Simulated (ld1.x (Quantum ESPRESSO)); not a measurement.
Ge (Z = 32): PAW pseudisation with PBE, scalar-relativistic reference atom.

```json
{
  "Element": "germanium",
  "Generator": "ld1.x (Quantum ESPRESSO) 7.5",
  "Type": "PAW",
  "Functional": "PBE",
  "Relativity": "scalar-relativistic",
  "Frozen core": "[Ne]",
  "Valence charge": "22",
  "Reference configuration": "3s2 3p6 3d10 4s1.75 4p2.25",
  "Partial waves": "3s (bound): rcut 0.86, rcutus 0.96 bohr; 4s (bound): rcut 0.86, rcutus 0.96 bohr; 3p (bound): rcut 0.96, rcutus 1.12 bohr; 4p (bound): rcut 0.96, rcutus 1.12 bohr; 3d (bound): rcut 1.22, rcutus 1.36 bohr; 3d channel at -1.45 Ry: rcut 1.22, rcutus 1.36 bohr",
  "Local potential": "all-electron potential smoothed inside 0.76 bohr (lloc = -1)",
  "Core correction": "a·sin(br)/r model core inside 0.85 bohr",
  "Augmentation charge": "GAUSS, radius 0.70 bohr"
}
```

All-electron outer shells of the reference configuration (PBE, scalar-relativistic, ld1.x):

| shell | level (eV) | outermost node (bohr) | outermost maximum (bohr) |
| --- | --- | --- | --- |
| 2s | -1372.24 | 0.06 | 0.18 |
| 2p | -1199.16 | – | 0.14 |
| 3s | -168.95 | 0.26 | 0.54 |
| 3p | -116.08 | 0.23 | 0.54 |
| 3d | -29.76 | – | 0.50 |
| 4s | -11.98 | 0.77 | 1.73 |
| 4p | -4.07 | 0.82 | 2.19 |

Results:

| Property | Result |
| --- | --- |
| Largest excitation error | +39 meV (all-electron minus pseudo) for 3s2 3p6 3d9 4s2 4p2, out of 7 test configurations |
| Lowest eigenvalue of the overlap operator | -0.82 (p channel); it is negative, so in a basis up to 400 Ry S is not positive definite and the file is unfit for use |

The ghost test of this file was not conclusive. Its overlap operator is not positive definite in a basis up to 400 Ry (lowest eigenvalue p -0.82), so the file is unfit for use: the generalised eigenproblem breaks down once the basis is large enough, and its test numbers describe a broken file.

Generation and tests took about 1.7 s on one core of a shared server CPU.
